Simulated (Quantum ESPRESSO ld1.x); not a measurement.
The americium ion Am52+, 43 electrons, occupied as [Kr] 4d7 (the NIST ground configuration). Method: scalar-relativistic Kohn-Sham, LDA (Slater exchange, VWN5 correlation), spin-polarised, spherical densities, point nucleus; open shells are filled with parallel spins first; computed with ld1.x of Quantum ESPRESSO 7.5.

Normalised radial functions P(r) = r R(r), r in bohr:

| r | 4s up | 4p up |
|---|---|---|
| 0.0005283 | 0.2386 | 0.0051 |
| 0.0006716 | 0.2787 | 0.0075 |
| 0.0008537 | 0.3240 | 0.0109 |
| 0.001077 | 0.3724 | 0.0158 |
| 0.001369 | 0.4268 | 0.0230 |
| 0.00174 | 0.4839 | 0.0336 |
| 0.002212 | 0.5409 | 0.0490 |
| 0.00279 | 0.5918 | 0.0703 |
| 0.003546 | 0.6333 | 0.1016 |
| 0.004508 | 0.6540 | 0.1457 |
| 0.005731 | 0.6411 | 0.2070 |
| 0.007285 | 0.5791 | 0.2899 |
| 0.009188 | 0.4571 | 0.3941 |
| 0.01168 | 0.2544 | 0.5272 |
| 0.01485 | -0.0275 | 0.6798 |
| 0.01888 | -0.3669 | 0.8325 |
| 0.0238 | -0.6953 | 0.9437 |
| 0.03026 | -0.9367 | 0.9612 |
| 0.03847 | -0.9469 | 0.8039 |
| 0.0489 | -0.6120 | 0.4096 |
| 0.06217 | 0.0694 | -0.2100 |
| 0.0784 | 0.8579 | -0.8778 |
| 0.09967 | 1.3815 | -1.3283 |
| 0.1267 | 1.1455 | -1.1657 |
| 0.1611 | 0.0437 | -0.2440 |
| 0.2031 | -1.3405 | 1.0379 |
| 0.2582 | -2.2138 | 2.0230 |
| 0.3283 | -2.0256 | 2.0770 |
| 0.4173 | -1.1706 | 1.3572 |
| 0.5305 | -0.4176 | 0.5591 |
| 0.6691 | -0.0903 | 0.1428 |
| 0.8505 | -0.0094 | 0.0184 |

4s up: eigenvalue -3901.2 eV, 3 radial nodes at r = 0.0145, 0.0609, 0.162 bohr, <r> = 0.284 bohr, 90 % of the charge inside 0.402 bohr. 4p up: eigenvalue -3475.7 eV, 2 radial nodes at r = 0.0577, 0.169 bohr, <r> = 0.300 bohr, 90 % of the charge inside 0.428 bohr.

Timing: the calculation behind this took 0.91 s on one thread (processor not recorded).
